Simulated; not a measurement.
Bond length: PBE against B3LYP (VWN5) for 6 species with Ge–H bonds (Å; each level at its own relaxed geometries; where no basis is named, def2-TZVP; DFT functionals carry a dispersion term only where D3 is named).

```json
[
 {"species": "[Ge3H7]+, singlet", "quantity": "mean Ge–H bond", "PBE": "1.542", "B3LYP (VWN5)": "1.533", "PBE − B3LYP (VWN5)": "+0.009"},
 {"species": "GeH3(iBu) (SMILES CC(C)[CH2][GeH3]), singlet", "quantity": "mean Ge–H bond", "PBE": "1.551", "B3LYP (VWN5)": "1.543", "PBE − B3LYP (VWN5)": "+0.008"},
 {"species": "C2H10Ge2 (SMILES [CH3][GeH2][GeH2][CH3]), singlet", "quantity": "mean Ge–H bond", "PBE": "1.555", "B3LYP (VWN5)": "1.547", "PBE − B3LYP (VWN5)": "+0.008"},
 {"species": "digermane (SMILES [GeH3][GeH3]), singlet", "quantity": "mean Ge–H bond", "PBE": "1.548", "B3LYP (VWN5)": "1.540", "PBE − B3LYP (VWN5)": "+0.007"},
 {"species": "trigermane (SMILES [GeH3][GeH2][GeH3]), singlet", "quantity": "mean Ge–H bond", "PBE": "1.549", "B3LYP (VWN5)": "1.541", "PBE − B3LYP (VWN5)": "+0.008"},
 {"species": "Ge2H10Si2 (SMILES [SiH3][GeH]([SiH3])[GeH3]), singlet", "quantity": "mean Ge–H bond", "PBE": "1.550", "B3LYP (VWN5)": "1.543", "PBE − B3LYP (VWN5)": "+0.007"}
]
```

Over these rows PBE lies above B3LYP (VWN5) in 6 and below it in 0. Mean signed difference +0.008 Å (median +0.008), mean absolute 0.008 Å. Range: +0.007 (digermane (SMILES [GeH3][GeH3]), singlet) to +0.009 ([Ge3H7]+, singlet); nearest: digermane (SMILES [GeH3][GeH3]), singlet; Ge2H10Si2 (SMILES [SiH3][GeH]([SiH3])[GeH3]), singlet.

B3LYP (VWN5) is itself an approximate functional, so these are differences between two approximations. How the rows were picked: each rests on the lowest structure that B3LYP (VWN5) found for a species, here main-group singlets alone whose bonds of this kind lie within 0.06 Å of each other, and only if it has the bonds drawn (isomer and cluster sets apart). 6 such values of this class stand on points that pass the checks (modes over 15 cm⁻¹, clear bonding, no singlet with degenerate open orbitals and, where defined, T1 under 0.022 for singlets or 0.03 for open shells and <S²> within 0.1 of the pure value); species with a large T1 in CCSD(T) are not taken. For 6 of them PBE reaches like points (same bonds, angles within 12°, torsions within 30°, angle sums at three-coordinate atoms within 8°) that pass too. All of them are shown. Differences are taken before rounding.
